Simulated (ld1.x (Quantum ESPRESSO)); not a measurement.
Logarithmic derivatives: chromium (Cr), TM

```
Element                 : Cr
Generator               : ld1.x (Quantum ESPRESSO) 7.5
Type                    : norm-conserving Troullier–Martins (Kleinman–Bylander form)
Functional              : LDA (PZ)
Relativity              : scalar-relativistic
Frozen core             : [Ne]
Valence charge          : 14
Reference configuration : 3s2 3p6 3d6 4s0 4p0
Partial waves           : 3s (bound): rc 1.20 bohr; 3p (bound): rc 1.10 bohr; 3d (bound): rc 1.20 bohr
Local potential         : the d channel
Core correction         : none
```

The phase is arctan(r·u′/u) with u = r·R(r), unwrapped; energies in Ry, scanned from -7 to 5 Ry. A pole is an energy at which the radial function vanishes at the test radius. The pseudo phase is shifted by a multiple of π to meet the all-electron one at the reference energy, and phase errors are pseudo minus all-electron; the curves can meet again beyond the range given. Levels narrower than the energy grid can be missing from the lists of poles.

```json
{"channel": "s", "radius (bohr)": "1.30", "reference energy (Ry)": "-5.24", "poles, all-electron": "-2.81", "poles, pseudo": "-2.87, 4.30", "unbroken range about the reference energy with phases within 0.05 rad": "below 0.6", "phase error 1 Ry above the reference energy (rad)": "-0.001"}
{"channel": "p", "radius (bohr)": "1.30", "reference energy (Ry)": "-3.17", "poles, all-electron": "-0.44", "poles, pseudo": "-0.42", "unbroken range about the reference energy with phases within 0.05 rad": "the whole range", "phase error 1 Ry above the reference energy (rad)": "+0.001"}
{"channel": "d", "radius (bohr)": "1.30", "reference energy (Ry)": "-0.11", "poles, all-electron": "2.88", "poles, pseudo": "3.00", "unbroken range about the reference energy with phases within 0.05 rad": "the whole range", "phase error 1 Ry above the reference energy (rad)": "+0.004"}
```

Phases in the d channel:

| E (Ry) | all-electron | pseudo |
| --- | --- | --- |
| -7.00 | 1.269 | 1.271 |
| -6.74 | 1.262 | 1.264 |
| -6.48 | 1.255 | 1.258 |
| -6.22 | 1.248 | 1.250 |
| -5.96 | 1.239 | 1.242 |
| -5.70 | 1.230 | 1.233 |
| -5.44 | 1.221 | 1.223 |
| -5.18 | 1.210 | 1.213 |
| -4.92 | 1.198 | 1.201 |
| -4.66 | 1.185 | 1.188 |
| -4.40 | 1.171 | 1.174 |
| -4.14 | 1.155 | 1.159 |
| -3.88 | 1.137 | 1.141 |
| -3.62 | 1.117 | 1.120 |
| -3.36 | 1.093 | 1.097 |
| -3.10 | 1.066 | 1.070 |
| -2.84 | 1.034 | 1.038 |
| -2.58 | 0.996 | 1.000 |
| -2.32 | 0.949 | 0.954 |
| -2.06 | 0.892 | 0.897 |
| -1.80 | 0.820 | 0.825 |
| -1.54 | 0.727 | 0.731 |
| -1.28 | 0.604 | 0.608 |
| -1.02 | 0.441 | 0.444 |
| -0.76 | 0.225 | 0.228 |
| -0.50 | -0.042 | -0.041 |
| -0.24 | -0.337 | -0.336 |
| 0.02 | -0.613 | -0.613 |
| 0.28 | -0.841 | -0.840 |
| 0.54 | -1.015 | -1.013 |
| 0.80 | -1.146 | -1.143 |
| 1.06 | -1.246 | -1.241 |
| 1.32 | -1.323 | -1.318 |
| 1.58 | -1.385 | -1.379 |
| 1.84 | -1.435 | -1.428 |
| 2.10 | -1.477 | -1.469 |
| 2.36 | -1.513 | -1.504 |
| 2.62 | -1.544 | -1.534 |
| 2.88 | -1.571 | -1.560 |
| 3.14 | -1.596 | -1.583 |
| 3.40 | -1.618 | -1.605 |
| 3.66 | -1.639 | -1.624 |
| 3.92 | -1.658 | -1.642 |
| 4.18 | -1.676 | -1.659 |
| 4.44 | -1.694 | -1.674 |
| 4.70 | -1.710 | -1.690 |
| 4.96 | -1.727 | -1.704 |

The run behind this needed 6.2 s (wall time) on one thread (processor not recorded).
